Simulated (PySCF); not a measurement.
Isomers of C8H14NP, mass 155.086 u with the commonest isotopes. Theory: PBE0/pcSseg-1 in PySCF (dipole) on a GFN2-xTB geometry, gas phase. One conformer each, none proved a minimum here; rigid rotors.

**Question.** Order these by rotational constant B, largest first.
A. `[CH3:1]/[C:2](=[P:3]\[CH2:4][C:5]#[N:6])[C:7]([CH3:8])([CH3:9])[CH3:10]` with C2–P3–C4–C5 -70°
B. `[N:1]#[C:2][CH2:3][PH:4][CH:5]1[CH2:6][CH2:7][CH2:8][CH2:9][CH2:10]1` with C2–C3–P4–C5 -76°, C3–P4–C5–C6 50°, P4–C5–C6–C7 174°, C5–C6–C7–C8 58°, C6–C7–C8–C9 -58°, C7–C8–C9–C10 57°
C. `[CH3:1][CH2:2][n:3]1[cH:4][p:5][c:6]([CH:7]([CH3:8])[CH3:9])[cH:10]1` with C1–C2–N3–C4 86°, P5–C6–C7–C8 62°
D. `[CH2:1]=[CH:2][C:3]1=[C:4]([CH3:5])[P:6]1[N:7]([CH3:8])[CH2:9][CH3:10]` with C1–C2–C3–C4 179°, C4–P6–N7–C8 84°, P6–N7–C9–C10 -82°
E. `[CH3:1]/[C:2](=[P:3]\[CH2:4][CH2:5][C:6]#[N:7])[CH:8]([CH3:9])[CH3:10]` with C2–P3–C4–C5 180°, P3–C4–C5–C6 -179°, C1–C2–C8–C9 61°
F. `[CH3:1][CH:2]([CH3:3])[P:4]([CH2:5][C:6]#[N:7])[CH:8]1[CH2:9][CH2:10]1` with C1–C2–P4–C5 -73°, C2–P4–C5–C6 -167°, C2–P4–C8–C9 -105°

**Answer.** F (916.3 MHz), D (798.9 MHz), B (750.3 MHz), A (691.8 MHz), C (660.5 MHz), E (418.1 MHz).

**Question.** Order these by out-of-plane moment Σ m c² = (Ia + Ib − Ic)/2, largest first.
A. `[CH3:1]/[C:2](=[P:3]\[CH2:4][CH2:5][C:6]#[N:7])[CH:8]([CH3:9])[CH3:10]` with C2–P3–C4–C5 180°, P3–C4–C5–C6 -179°, C1–C2–C8–C9 61°
B. `[CH2:1]=[CH:2][C:3]1=[C:4]([CH3:5])[P:6]1[N:7]([CH3:8])[CH2:9][CH3:10]` with C1–C2–C3–C4 179°, C4–P6–N7–C8 84°, P6–N7–C9–C10 -82°
C. `[CH3:1][CH2:2][n:3]1[cH:4][p:5][c:6]([CH:7]([CH3:8])[CH3:9])[cH:10]1` with C1–C2–N3–C4 86°, P5–C6–C7–C8 62°
D. `[N:1]#[C:2][CH2:3][PH:4][CH:5]1[CH2:6][CH2:7][CH2:8][CH2:9][CH2:10]1` with C2–C3–P4–C5 -76°, C3–P4–C5–C6 50°, P4–C5–C6–C7 174°, C5–C6–C7–C8 58°, C6–C7–C8–C9 -58°, C7–C8–C9–C10 57°
E. `[CH3:1]/[C:2](=[P:3]\[CH2:4][C:5]#[N:6])[C:7]([CH3:8])([CH3:9])[CH3:10]` with C2–P3–C4–C5 -70°
F. `[CH3:1][CH:2]([CH3:3])[P:4]([CH2:5][C:6]#[N:7])[CH:8]1[CH2:9][CH2:10]1` with C1–C2–P4–C5 -73°, C2–P4–C5–C6 -167°, C2–P4–C8–C9 -105°

**Answer.** E (91.15 u·Å²), C (74.81 u·Å²), B (73.65 u·Å²), D (64.92 u·Å²), A (58.88 u·Å²), F (27.73 u·Å²).

**Question.** Order these by dipole moment, largest first.
A. `[CH3:1]/[C:2](=[P:3]\[CH2:4][C:5]#[N:6])[C:7]([CH3:8])([CH3:9])[CH3:10]` with C2–P3–C4–C5 -70°
B. `[CH3:1]/[C:2](=[P:3]\[CH2:4][CH2:5][C:6]#[N:7])[CH:8]([CH3:9])[CH3:10]` with C2–P3–C4–C5 180°, P3–C4–C5–C6 -179°, C1–C2–C8–C9 61°
C. `[CH3:1][CH2:2][n:3]1[cH:4][p:5][c:6]([CH:7]([CH3:8])[CH3:9])[cH:10]1` with C1–C2–N3–C4 86°, P5–C6–C7–C8 62°
D. `[CH2:1]=[CH:2][C:3]1=[C:4]([CH3:5])[P:6]1[N:7]([CH3:8])[CH2:9][CH3:10]` with C1–C2–C3–C4 179°, C4–P6–N7–C8 84°, P6–N7–C9–C10 -82°
E. `[N:1]#[C:2][CH2:3][PH:4][CH:5]1[CH2:6][CH2:7][CH2:8][CH2:9][CH2:10]1` with C2–C3–P4–C5 -76°, C3–P4–C5–C6 50°, P4–C5–C6–C7 174°, C5–C6–C7–C8 58°, C6–C7–C8–C9 -58°, C7–C8–C9–C10 57°
F. `[CH3:1][CH:2]([CH3:3])[P:4]([CH2:5][C:6]#[N:7])[CH:8]1[CH2:9][CH2:10]1` with C1–C2–P4–C5 -73°, C2–P4–C5–C6 -167°, C2–P4–C8–C9 -105°

**Answer.** F (4.58 D), B (4.39 D), A (3.95 D), C (3.81 D), E (3.36 D), D (1.39 D).

```
              SMILES  point group  Ia (u·Å²)  Ib (u·Å²)  Ic (u·Å²)      κ  μa (D)  μb (D)  μc (D)
   CC(C)P(CC#N)C1CC1           C1     340.73     551.55     836.82  -0.29    4.20    0.49    1.76
       N#CCPC1CCCCC1           C1     279.28     673.60     823.03  -0.77    2.38    2.20    0.87
C/C(=P\CC#N)C(C)(C)C           C1     251.40     730.49     799.58  -0.91    2.88    0.88    2.55
  C=CC1=C(C)P1N(C)CC           C1     327.48     632.62     812.80  -0.62    0.45    0.06    1.31
  C/C(=P\CCC#N)C(C)C      near Cs     160.95    1208.73    1251.93  -0.99    4.38    0.34    0.05
    CCn1cpc(C(C)C)c1           C1     223.82     765.17     839.36  -0.93    3.04    2.21    0.63
```

Run times: 6 timed runs behind this (PBE0/pcSseg-1 NMR shielding; inputs of 24 atoms) took 45 s to 3.7 min of wall time each (median 2 min), on one thread of various Arm Neoverse and Intel Xeon processors (where recorded). Some hosts were shared with other jobs, which can slow a run.
